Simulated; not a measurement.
## Molecular dynamics of C$_{2}$H$_{10}$O$_{4}$Si$_{2}$

Input file:

```yaml
crystal:
  periodic: [false, false, false]
  atoms:
    - { symbol: Si, position_ang: [-0.143461, -0.092704, -0.331889] }
    - { symbol: O, position_ang: [-0.367246, -0.221387, 1.353522] }
    - { symbol: H, position_ang: [0.057277, 0.617888, 1.745106] }
    - { symbol: O, position_ang: [1.485168, 0.079125, -0.819556] }
    - { symbol: C, position_ang: [2.250412, -1.109683, -0.449874] }
    - { symbol: H, position_ang: [1.879578, -2.039984, -0.935509] }
    - { symbol: H, position_ang: [3.292631, -0.948946, -0.787257] }
    - { symbol: H, position_ang: [2.278066, -1.295518, 0.64805] }
    - { symbol: O, position_ang: [-0.779335, 1.338783, -1.015616] }
    - { symbol: C, position_ang: [-2.22852, 1.384015, -0.833153] }
    - { symbol: H, position_ang: [-2.541874, 1.376557, 0.235757] }
    - { symbol: H, position_ang: [-2.587827, 2.331449, -1.279485] }
    - { symbol: H, position_ang: [-2.761866, 0.549713, -1.341657] }
    - { symbol: O, position_ang: [-0.855727, -1.480523, -0.942515] }
    - { symbol: Si, position_ang: [-1.584261, -2.562467, 0.149059] }
    - { symbol: H, position_ang: [-0.638329, -3.125198, 1.096529] }
    - { symbol: H, position_ang: [-2.681413, -1.961411, 0.886808] }
    - { symbol: H, position_ang: [-2.108872, -3.632809, -0.672119] }
basis:
  gaussian: { orbitals: STO-3G }
hamiltonian:
  xc: r2scan
md:
  timestep: 1.0
  n_steps: 161
  ensemble: nve
  temperature: 1000.0
  initial_velocities: maxwell_boltzmann
  seed: 55043
```

Run as:

```bash
$ dft run input.yaml --threads 1 --pin off --max-ram 2048MiB --backend cpu --events-out ev --progress --plain --runs-dir out
```

It starts from a relaxed structure.

Output, in part (one step line in 6, the closing report, with atoms numbered from 0):

```
md step     0: t =     0.00 fs  T =  1000.0 K  F+E_penalty+E_count = -25855.65458043 eV  E_kin = 2.068160 eV  conserved = -25853.58642044 eV  (25 SCF iters)
md step     6: t =     6.00 fs  T =   561.6 K  F+E_penalty+E_count = -25854.72592047 eV  E_kin = 1.161408 eV  conserved = -25853.56451199 eV  (27 SCF iters)
md step    12: t =    12.00 fs  T =   599.0 K  F+E_penalty+E_count = -25854.79734375 eV  E_kin = 1.238821 eV  conserved = -25853.55852290 eV  (27 SCF iters)
md step    18: t =    18.00 fs  T =   530.5 K  F+E_penalty+E_count = -25854.65486238 eV  E_kin = 1.097082 eV  conserved = -25853.55778084 eV  (28 SCF iters)
md step    24: t =    24.00 fs  T =   380.3 K  F+E_penalty+E_count = -25854.34590707 eV  E_kin = 0.786481 eV  conserved = -25853.55942563 eV  (27 SCF iters)
md step    30: t =    30.00 fs  T =   633.5 K  F+E_penalty+E_count = -25854.88951642 eV  E_kin = 1.310107 eV  conserved = -25853.57940960 eV  (27 SCF iters)
md step    36: t =    36.00 fs  T =   373.4 K  F+E_penalty+E_count = -25854.33075544 eV  E_kin = 0.772203 eV  conserved = -25853.55855237 eV  (27 SCF iters)
md step    42: t =    42.00 fs  T =   577.8 K  F+E_penalty+E_count = -25854.75001425 eV  E_kin = 1.194902 eV  conserved = -25853.55511273 eV  (27 SCF iters)
md step    48: t =    48.00 fs  T =   588.5 K  F+E_penalty+E_count = -25854.77789825 eV  E_kin = 1.217159 eV  conserved = -25853.56073931 eV  (28 SCF iters)
md step    54: t =    54.00 fs  T =   486.3 K  F+E_penalty+E_count = -25854.56937864 eV  E_kin = 1.005786 eV  conserved = -25853.56359222 eV  (27 SCF iters)
md step    60: t =    60.00 fs  T =   577.6 K  F+E_penalty+E_count = -25854.77109900 eV  E_kin = 1.194512 eV  conserved = -25853.57658715 eV  (27 SCF iters)
md step    66: t =    66.00 fs  T =   391.6 K  F+E_penalty+E_count = -25854.36477729 eV  E_kin = 0.809907 eV  conserved = -25853.55487014 eV  (27 SCF iters)
md step    72: t =    72.00 fs  T =   493.3 K  F+E_penalty+E_count = -25854.57545622 eV  E_kin = 1.020177 eV  conserved = -25853.55527926 eV  (27 SCF iters)
md step    78: t =    78.00 fs  T =   506.1 K  F+E_penalty+E_count = -25854.60853180 eV  E_kin = 1.046750 eV  conserved = -25853.56178174 eV  (25 SCF iters)
md step    84: t =    84.00 fs  T =   549.0 K  F+E_penalty+E_count = -25854.69816375 eV  E_kin = 1.135345 eV  conserved = -25853.56281832 eV  (27 SCF iters)
md step    90: t =    90.00 fs  T =   613.9 K  F+E_penalty+E_count = -25854.83576356 eV  E_kin = 1.269548 eV  conserved = -25853.56621531 eV  (27 SCF iters)
md step    96: t =    96.00 fs  T =   474.5 K  F+E_penalty+E_count = -25854.53511800 eV  E_kin = 0.981342 eV  conserved = -25853.55377615 eV  (27 SCF iters)
md step   102: t =   102.00 fs  T =   408.4 K  F+E_penalty+E_count = -25854.39598427 eV  E_kin = 0.844727 eV  conserved = -25853.55125683 eV  (28 SCF iters)
md step   108: t =   108.00 fs  T =   553.3 K  F+E_penalty+E_count = -25854.70946134 eV  E_kin = 1.144391 eV  conserved = -25853.56507005 eV  (27 SCF iters)
md step   114: t =   114.00 fs  T =   474.3 K  F+E_penalty+E_count = -25854.55159355 eV  E_kin = 0.980836 eV  conserved = -25853.57075740 eV  (27 SCF iters)
md step   120: t =   120.00 fs  T =   434.0 K  F+E_penalty+E_count = -25854.46824436 eV  E_kin = 0.897659 eV  conserved = -25853.57058534 eV  (29 SCF iters)
md step   126: t =   126.00 fs  T =   403.1 K  F+E_penalty+E_count = -25854.38906341 eV  E_kin = 0.833629 eV  conserved = -25853.55543447 eV  (29 SCF iters)
md step   132: t =   132.00 fs  T =   381.2 K  F+E_penalty+E_count = -25854.34336521 eV  E_kin = 0.788312 eV  conserved = -25853.55505281 eV  (28 SCF iters)
md step   138: t =   138.00 fs  T =   539.9 K  F+E_penalty+E_count = -25854.68353167 eV  E_kin = 1.116676 eV  conserved = -25853.56685535 eV  (28 SCF iters)
md step   144: t =   144.00 fs  T =   470.4 K  F+E_penalty+E_count = -25854.54057078 eV  E_kin = 0.972860 eV  conserved = -25853.56771126 eV  (28 SCF iters)
md step   150: t =   150.00 fs  T =   609.7 K  F+E_penalty+E_count = -25854.82577800 eV  E_kin = 1.260876 eV  conserved = -25853.56490243 eV  (27 SCF iters)
md step   156: t =   156.00 fs  T =   489.2 K  F+E_penalty+E_count = -25854.56447863 eV  E_kin = 1.011777 eV  conserved = -25853.55270195 eV  (27 SCF iters)
md step   161: t =   161.00 fs  T =   396.3 K  F+E_penalty+E_count = -25854.37272551 eV  E_kin = 0.819568 eV  conserved = -25853.55315707 eV  (25 SCF iters)
Total energy: -25854.37273383 eV, -950.1306732450 hartree
Atom 0 at    -0.055746    -0.296855    -0.203384 Å, force     1.558822     0.040114    -1.509229 eV/Å
Atom 1 at     0.087350     0.143466     1.411234 Å, force    -0.027597    -1.234503     0.963588 eV/Å
Atom 2 at     0.387085     1.099804     1.395565 Å, force     0.138494     0.718975    -0.207613 eV/Å
Atom 3 at     1.345404    -0.031927    -1.209930 Å, force    -0.702006    -0.589099     0.078953 eV/Å
Atom 4 at     2.452940    -0.509862    -0.425109 Å, force     0.794792    -2.558968    -0.287948 eV/Å
Atom 5 at     2.598906    -1.672071    -0.300908 Å, force    -0.145960     1.750426    -1.161296 eV/Å
Atom 6 at     3.399294    -0.035512    -0.727942 Å, force     0.186176    -0.144632    -0.309167 eV/Å
Atom 7 at     2.249317    -0.253525     0.574833 Å, force     0.337802     1.001070     2.830497 eV/Å
Atom 8 at    -0.866459     0.931790    -0.945466 Å, force    -0.911082     0.624575    -1.391961 eV/Å
Atom 9 at    -2.193018     1.153749    -0.475456 Å, force     1.369316     3.161206     4.857150 eV/Å
Atom 10 at    -2.282227     1.018406     0.707659 Å, force    -0.151426    -0.496097    -2.393709 eV/Å
Atom 11 at    -2.381164     2.256621    -0.518364 Å, force    -0.118076    -0.235534    -0.627983 eV/Å
Atom 12 at    -2.978101     0.680202    -0.985172 Å, force    -1.925400    -1.622436    -1.253133 eV/Å
Atom 13 at    -0.471628    -1.885894    -0.423603 Å, force     0.354335    -0.022894     0.891985 eV/Å
Atom 14 at    -2.092629    -2.333231    -0.278952 Å, force    -0.329577    -0.942887    -0.662604 eV/Å
Atom 15 at    -2.920436    -1.429959     0.475717 Å, force    -0.181797     0.326058    -0.009167 eV/Å
Atom 16 at    -2.456986    -2.398580    -1.704368 Å, force    -0.567383    -0.142557     0.634730 eV/Å
Atom 17 at    -2.254959    -3.630550     0.397170 Å, force     0.320568     0.367185    -0.443095 eV/Å
Dipole moment:    -0.281507     0.010928     0.348423 e Å
```

All steps were run. The conserved energy stayed within 2.5 meV per atom of its start (net change 1.8 meV per atom), so there is no drift, though single steps change it by up to 30 meV in the whole system, a sign of fast motions only just resolved. Over the second half the temperature averaged 0.50 of the 1000 K drawn at the start: a run that starts near a minimum puts about half its kinetic energy into the potential. A run of 0.16 ps of so small a system gives no equilibrium averages. Limits of this set-up: minimal basis.

The same pairs are bonded in the first frame and the last. Pairs count as bonded within 1.25 times the sum of covalent radii (0.12 Å more for H–H).

Last frame:

```xyz
18
Properties=species:S:1:pos:R:3
Si -0.056 -0.297 -0.203
O 0.087 0.143 1.411
H 0.387 1.100 1.396
O 1.345 -0.032 -1.210
C 2.453 -0.510 -0.425
H 2.599 -1.672 -0.301
H 3.399 -0.035 -0.728
H 2.249 -0.254 0.575
O -0.867 0.932 -0.946
C -2.193 1.154 -0.475
H -2.282 1.018 0.708
H -2.381 2.257 -0.518
H -2.978 0.680 -0.985
O -0.472 -1.886 -0.424
Si -2.093 -2.333 -0.279
H -2.920 -1.430 0.476
H -2.457 -2.399 -1.704
H -2.255 -3.631 0.397
```

The run took 49 min on 1 thread of Intel(R) Xeon(R) Processor @ 2.50GHz (Skylake/Cascade Lake), on a shared host, peak memory 0.18 GiB.
